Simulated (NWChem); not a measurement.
Molecule: C₄H₄O₂; SMILES C1=CO[C@@H]1C=O

```xyz
10

O     -0.0620     2.3550     0.0327
C     -0.2684     1.2312    -0.3308
C     -0.0703     0.0153     0.5409
C      1.0953    -0.8298     0.0827
C      0.1657    -1.7206    -0.3004
O     -0.9552    -1.0510     0.1110
H     -0.5876     0.9747    -1.3738
H     -0.1822     0.2432     1.6115
H      2.1746    -0.7179     0.0512
H      0.0938    -2.6979    -0.7833
```
Atoms are numbered in this order, from 1.

All runs use the structure optimised with PBE0/def2-SVP.

Task: Give the principal values of the shielding tensors (ppm) of O1, C2, C3, C4, C5 from B3LYP/6-31G* (spherical d), GIAO (NWChem), with their diamagnetic and paramagnetic parts as GIAO splits them.

Result: 
| atom | σ11 | σ22 | σ33 | isotropic | diamagnetic | paramagnetic |
|---|---|---|---|---|---|---|
| O1 | -819.3 | -374.7 | 368.8 | -275.1 | 399.9 | -675.0 |
| C2 | -80.1 | 16.0 | 86.6 | 7.5 | 251.6 | -244.0 |
| C3 | 86.8 | 95.2 | 123.7 | 101.9 | 249.1 | -147.2 |
| C4 | 8.9 | 106.7 | 159.4 | 91.7 | 254.4 | -162.7 |
| C5 | -36.4 | 54.3 | 99.4 | 39.1 | 253.8 | -214.7 |
